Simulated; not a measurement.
Results of a calculation; reference values are marked as such.
Hg2+, 78 electrons, occupied as [Kr] 4d10 4f14 5s2 5p5.75 5d10 6s0.25 (fractional occupations, a model configuration).

Code: a radial shooting solver on a logarithmic mesh with Libxc functionals. Model: Dirac Kohn-Sham, XLYP, spin-unpolarised, spherical densities, finite nucleus; open shells fill j = l - 1/2 first; Fermi nuclear charge, rms radius 5.4648 fm.

Energy parts (Ry):
total: -39315.6853
kinetic: 45325.7959
electron-nucleus: -99039.0529
Hartree: 15147.8848
exchange-correlation: -750.3130

Orbitals (lengths in bohr, moments of r in powers of bohr; <r^-3> diverges for s and p1/2):
[
 {"orbital": "1s1/2", "occ.": "2", "eigenvalue (Ry)": "-6102.599", "<r^4>": "3.997e-07", "<r^-3>": "-", "<1/r>": "97.51"},
 {"orbital": "2s1/2", "occ.": "2", "eigenvalue (Ry)": "-1082.029", "<r^4>": "0.00005789", "<r^-3>": "-", "<1/r>": "24.02"},
 {"orbital": "2p1/2", "occ.": "2", "eigenvalue (Ry)": "-1038.587", "<r^4>": "0.00003428", "<r^-3>": "-", "<1/r>": "23.99"},
 {"orbital": "2p3/2", "occ.": "4", "eigenvalue (Ry)": "-895.3857", "<r^4>": "0.00005383", "<r^-3>": "21440", "<1/r>": "19.41"},
 {"orbital": "3s1/2", "occ.": "2", "eigenvalue (Ry)": "-257.8927", "<r^4>": "0.002100", "<r^-3>": "-", "<1/r>": "8.814"},
 {"orbital": "3p1/2", "occ.": "2", "eigenvalue (Ry)": "-238.2408", "<r^4>": "0.001826", "<r^-3>": "-", "<1/r>": "8.730"},
 {"orbital": "3p3/2", "occ.": "4", "eigenvalue (Ry)": "-206.5239", "<r^4>": "0.002546", "<r^-3>": "5011", "<1/r>": "7.537"},
 {"orbital": "3d3/2", "occ.": "4", "eigenvalue (Ry)": "-173.8478", "<r^4>": "0.001682", "<r^-3>": "876.7", "<1/r>": "7.436"},
 {"orbital": "3d5/2", "occ.": "6", "eigenvalue (Ry)": "-167.0510", "<r^4>": "0.001858", "<r^-3>": "723.3", "<1/r>": "7.166"},
 {"orbital": "4s1/2", "occ.": "2", "eigenvalue (Ry)": "-57.86967", "<r^4>": "0.04683", "<r^-3>": "-", "<1/r>": "3.735"},
 {"orbital": "4p1/2", "occ.": "2", "eigenvalue (Ry)": "-49.42971", "<r^4>": "0.04977", "<r^-3>": "-", "<1/r>": "3.626"},
 {"orbital": "4p3/2", "occ.": "4", "eigenvalue (Ry)": "-41.76904", "<r^4>": "0.06866", "<r^-3>": "1214", "<1/r>": "3.212"},
 {"orbital": "4d3/2", "occ.": "4", "eigenvalue (Ry)": "-27.94201", "<r^4>": "0.08119", "<r^-3>": "191.2", "<1/r>": "3.011"},
 {"orbital": "4d5/2", "occ.": "6", "eigenvalue (Ry)": "-26.51378", "<r^4>": "0.08946", "<r^-3>": "154.2", "<1/r>": "2.916"},
 {"orbital": "5s1/2", "occ.": "2", "eigenvalue (Ry)": "-10.17028", "<r^4>": "1.204", "<r^-3>": "-", "<1/r>": "1.526"},
 {"orbital": "4f5/2", "occ.": "6", "eigenvalue (Ry)": "-8.71974", "<r^4>": "0.1549", "<r^-3>": "32.71", "<1/r>": "2.553"},
 {"orbital": "4f7/2", "occ.": "8", "eigenvalue (Ry)": "-8.41139", "<r^4>": "0.1641", "<r^-3>": "31.05", "<1/r>": "2.517"},
 {"orbital": "5p1/2", "occ.": "2", "eigenvalue (Ry)": "-7.37836", "<r^4>": "1.692", "<r^-3>": "-", "<1/r>": "1.400"},
 {"orbital": "5p3/2", "occ.": "3.75", "eigenvalue (Ry)": "-6.02614", "<r^4>": "2.489", "<r^-3>": "210.3", "<1/r>": "1.248"},
 {"orbital": "5d3/2", "occ.": "4", "eigenvalue (Ry)": "-2.26293", "<r^4>": "9.350", "<r^-3>": "19.92", "<1/r>": "0.9371"},
 {"orbital": "5d5/2", "occ.": "6", "eigenvalue (Ry)": "-2.11895", "<r^4>": "10.96", "<r^-3>": "15.49", "<1/r>": "0.9002"},
 {"orbital": "6s1/2", "occ.": "0.25", "eigenvalue (Ry)": "-1.75903", "<r^4>": "60.41", "<r^-3>": "-", "<1/r>": "0.5361"},
 {"orbital": "6p1/2", "occ.": "0", "eigenvalue (Ry)": "-1.22742", "<r^4>": "126.9", "<r^-3>": "-", "<1/r>": "0.4407"},
 {"orbital": "6p3/2", "occ.": "0", "eigenvalue (Ry)": "-1.10438", "<r^4>": "176.7", "<r^-3>": "19.27", "<1/r>": "0.3996"}
]

The highest occupied level is 6s1/2 at -23.933 eV. The electron density at the nucleus is 2.325e+06 e/bohr^3. Summed over all electrons, <r^2> = 43.00 bohr^2, which gives a Langevin (diamagnetic) susceptibility term of -34.1 x 10^-6 cm^3/mol. The density falls to 0.001 e/bohr^3 at r = 3.54 bohr.

Cost: the calculation behind this took 0.17 s of wall time on one thread (processor not recorded).
